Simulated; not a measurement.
Mean bond length (Å) of eight silicon and germanium compounds: PBE-D3(BJ) beside PBE0-D3(BJ), computed with an electronic-structure code for isolated molecules in the bases named; differences from unrounded values. The eight are the first of their class met in an unordered collection, after screening for sound electronic states; none was chosen by its value. Each level has its own optimised geometry.

| molecule | basis | PBE0-D3(BJ) | PBE-D3(BJ) | difference |
|---|---|---|---|---|
| C2H14Si4, SMILES [SiH3]C[SiH2][SiH2]C[SiH3] | def2-SVP | 1.541 | 1.551 | 0.010 |
| CH3Cl2NSi2, SMILES Cl[Si]1(Cl)N=C[SiH2]1 | def2-SVP | 1.727 | ___ | ___ |
| Si(H)(Me)3 (C3H10Si), SMILES C[SiH](C)C | def2-SVP | 1.312 | ___ | ___ |
| Si(H)(Me)(OH)(NH2) (CH₇NOSi), SMILES N[SiH](O)C | def2-SVP | 1.305 | ___ | ___ |
| C3H10OSi2, SMILES [SiH2]1[C@H](C)O[C@@H]1[SiH3] | def2-SVP | 1.444 | 1.455 | 0.011 |
| C2H3ClF2Si, SMILES F[Si@H](Cl)/C=C\F | def2-SVP | 1.481 | 1.493 | 0.012 |
| CH3Cl3OSi, SMILES CO[Si](Cl)(Cl)Cl | def2-SVP | 1.558 | 1.571 | 0.014 |
| C4H12Si2, SMILES [SiH2](C)[SiH2]C(C)=C | def2-SVP | 1.398 | 1.407 | 0.009 |

Problem. Fill in the missing entries. (An estimate is asked for; the answer gives what the named calculation found.)

Solution. 
- Si(H)(Me)(OH)(NH2) (CH₇NOSi), SMILES N[SiH](O)C, PBE-D3(BJ): 1.316
- Si(H)(Me)(OH)(NH2) (CH₇NOSi), SMILES N[SiH](O)C, difference: 0.011
- Si(H)(Me)3 (C3H10Si), SMILES C[SiH](C)C, PBE-D3(BJ): 1.321
- Si(H)(Me)3 (C3H10Si), SMILES C[SiH](C)C, difference: 0.009
- CH3Cl2NSi2, SMILES Cl[Si]1(Cl)N=C[SiH2]1, PBE-D3(BJ): 1.742
- CH3Cl2NSi2, SMILES Cl[Si]1(Cl)N=C[SiH2]1, difference: 0.015

PBE-D3(BJ) lies below PBE0-D3(BJ) in 0 and above it in 8 of the eight; the mean signed difference is 0.011 and the largest 0.015 Å.
